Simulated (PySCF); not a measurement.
Mean polarisability (bohr³) of eight silicon and germanium compounds: PBE beside CAM-B3LYP, computed with PySCF for isolated molecules in the bases named; differences from unrounded values. The eight are the first of their class met in an unordered collection, after screening for sound electronic states; none was chosen by its value. Each molecule has one DFT geometry for both levels.

```tsv
molecule	basis	CAM-B3LYP	PBE	difference
CH₆BClSi, SMILES [SiH3]B(C)Cl	def2-TZVP	66.8	70.7	4.0
C2H6F2Si, SMILES C[Si@H](F)CF	def2-TZVP	48.7	51.3	2.6
C₂H₉FOSi₂, SMILES [Si@H](F)(O)[C@@H]([SiH3])C	def2-TZVP	76.4	80.7	4.3
C₂H₆F₂Si, SMILES C[C@@H](F)[SiH2]F	def2-TZVP	49.3	52.0	2.7
C2H4F2Si, SMILES C=C(F)[SiH2]F	def2-TZVP	48.5	50.7	2.2
C2H8FNOSi, SMILES C([Si@@](N)(F)O)C	def2-TZVP	56.9	60.0	3.2
C2H6F2OSi, SMILES OC[Si@H](F)CF	def2-TZVP	52.6	55.8	3.2
C4H5NSi, SMILES C#C[SiH](N)C#C	def2-TZVP	72.3	76.2	3.9
```

PBE lies below CAM-B3LYP in 0 and above it in 8 of the eight; the mean signed difference is 3.3 and the largest 4.3 bohr³.
